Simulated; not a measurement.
```yaml
crystal:
  periodic: [false, false, false]
  atoms:
    - {symbol: Sn, position_ang: [-1.493268, 1.747754, -1.761859]}
    - {symbol: Ge, position_ang: [-0.064199, -0.775248, -1.057637]}
    - {symbol: Ge, position_ang: [-1.090225, 1.039488, 0.779496]}
    - {symbol: Ge, position_ang: [1.330147, 0.200828, 1.091700]}
    - {symbol: Ge, position_ang: [1.244801, -2.281294, 0.746687]}
    - {symbol: Ge, position_ang: [1.213752, 1.518626, -1.090262]}
    - {symbol: Ge, position_ang: [-1.141008, -1.450164, 1.291885]}
basis:
  gaussian: {orbitals: def2-TZVP, initial_orbitals: start.molden}
hamiltonian: {xc: {name: wB97M-V}}
scf: {omitted_lower_state_checks: [starts]}
output: {orbitals: {seedname: orbitals}}
```

The file start.molden holds the orbitals of an earlier run on this structure, at another level or in another basis.

```sh
$ dft run in.yaml --threads 4 --pin off --events-out ev --progress --plain --max-ram 4787MiB
```

Question: Does this run fit into the memory that it is given?

Answer: No. It has 338 basis functions, and the program plans for 7 GiB where 5 GiB are given.

Cost: the wB97M-V/def2-TZVP single point behind this (7 atoms in its input) lasted 9 s of wall time on 4 threads of Arm Neoverse V1. The host was shared with other jobs. The program was a development build.
